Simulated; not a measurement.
Be+, 3 electrons, occupied as [He] 2s1.

Calculated with a radial shooting solver on a logarithmic mesh with Libxc functionals: Dirac Kohn-Sham, PBEsol, spin-unpolarised, spherical densities, finite nucleus; Fermi nuclear charge, rms radius 2.519 fm.

Energy parts (hartree):
| part | energy |
|---|---|
| total | -14.18762 |
| kinetic | 14.12572 |
| electron-nucleus | -31.71011 |
| Hartree | 5.78993 |
| exchange-correlation | -2.39316 |

Orbitals (lengths in bohr, moments of r in powers of bohr):
orbital  occ.  eigenvalue (hartree)     <r>  small-component weight
1s1/2       2              -4.29859  0.4210                1.78e-04
2s1/2       1              -0.49894   2.301                1.96e-05

The highest occupied level is 2s1/2 at -13.577 eV. The electron density at the nucleus is 35.24 e/bohr^3. Summed over all electrons, <r^2> = 6.713 bohr^2, which gives a Langevin (diamagnetic) susceptibility term of -5.32 x 10^-6 cm^3/mol. For comparison, the ionisation energy in NIST's Atomic Spectra Database is 18.211 eV (measured). In exact Kohn-Sham theory the highest level is minus the ionisation energy, but local and semilocal functionals leave it too shallow, through self-interaction and a potential that decays too fast; potentials with the right tail come closer. The density falls to 0.001 e/bohr^3 at r = 3.47 bohr.

Beside tabulated values, note that spin-unpolarised runs miss the spin-polarisation part of the exchange energy of open shells.

Time and hardware: the calculation behind this took 0.04 s of wall time on one thread of Intel Xeon Platinum 8488C. The host was shared with other jobs, which can slow a run.
